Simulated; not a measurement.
The plutonium ion Pu2+, 92 electrons, occupied as [Xe] 4f14 5d10 5f6.25 6s1.75 6p6 (fractional occupations, a model configuration). Calculated with a radial shooting solver on a logarithmic mesh with Libxc functionals: scalar-relativistic Kohn-Sham, LDA (Slater exchange, Perdew-Wang correlation), spin-unpolarised, spherical densities, point nucleus.

Local quantities along the radius. ELF = 1/(1 + alpha^2) is the electron localisation function; alpha = (tau - tau_W)/tau_unif compares the Pauli kinetic energy density with that of the uniform gas; s = |grad rho|/(2 (3 pi^2)^(1/3) rho^(4/3)) is the reduced gradient. tau is taken from the large components.

r (bohr)	ELF	alpha	s
0.0006149	1.000	0.01671	1.240
0.0008267	1.000	0.01871	1.048
0.001111	1.000	0.02152	0.9031
0.001494	0.999	0.02565	0.7975
0.001993	0.999	0.03177	0.7258
0.00268	0.998	0.04195	0.6798
0.003603	0.996	0.05968	0.6594
0.004844	0.991	0.09330	0.6636
0.00646	0.975	0.1608	0.6900
0.008686	0.909	0.3173	0.7315
0.01168	0.688	0.6732	0.7486
0.0157	0.394	1.239	0.6416
0.02111	0.359	1.337	0.3981
0.02815	0.578	0.8545	0.2813
0.03785	0.742	0.5892	0.3484
0.05089	0.635	0.7582	0.4632
0.06842	0.363	1.325	0.3900
0.09126	0.496	1.009	0.2031
0.1227	0.704	0.6477	0.3157
0.165	0.445	1.116	0.4529
0.2218	0.392	1.245	0.1776
0.2958	0.707	0.6432	0.2634
0.3977	0.538	0.9273	0.5256
0.5347	0.329	1.427	0.3722
0.7189	0.640	0.7501	0.3552
0.9588	0.479	1.044	0.5330
1.289	0.409	1.201	0.5129
1.733	0.552	0.9012	0.6701
2.33	0.385	1.263	1.210
3.108	0.072	3.578	2.468
4.178	0.003	18.87	5.864
5.618	0.000	129.7	16.11

On this mesh the ELF has minima near r = 0.018, 0.068, 0.19, 0.53, 1.1 bohr, which separate the shells, and maxima near 0.038 (0.74), 0.12 (0.70), 0.30 (0.71), 0.72 (0.64), 1.7 (0.55).

Timing: the run behind this took 0.29 s on one thread of Intel Xeon Platinum 8259CL. The host was shared with other jobs, which can slow a run.
